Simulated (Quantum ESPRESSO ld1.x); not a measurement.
All-electron atom: the californium ion Cf63+ in [Ar] 3d10 4s2 4p5. Method: scalar-relativistic Kohn-Sham, revPBE, spin-unpolarised, spherical densities, point nucleus; computed with ld1.x of Quantum ESPRESSO 7.5.

Normalised radial functions P(r) = r R(r), r in bohr:

```
   r/bohr * 2p (the largest magnitude, 4.34, reaches the edge; | marks zero)
 0.001872 | *
 0.002379 | *
 0.003001 |   *
 0.003814 |    *
  0.00481 |      *
 0.006115 |         *
 0.007774 |             *
 0.009804 |                  *
  0.01246 |                         *
  0.01572 |                                *
  0.01998 |                                        *
   0.0252 |                                                *
  0.03203 |                                                     *
   0.0404 |                                                      *
  0.05136 |                                                  *
  0.06477 |                                        *
  0.08233 |                           *
   0.1038 |               *
    0.132 |      *
   0.1665 | *
   0.2116 *
   0.2669 *
   0.3393 *
   0.4279 *
   0.5439 *
   0.6859 *
    0.872 *
```

2p: eigenvalue -24910 eV, 0 radial nodes, <r> = 0.0493 bohr, 90 % of the charge inside 0.0807 bohr.

The run behind this took 1 s (wall time) on one thread of Intel Xeon at 2.6 GHz. The host was shared with other jobs.
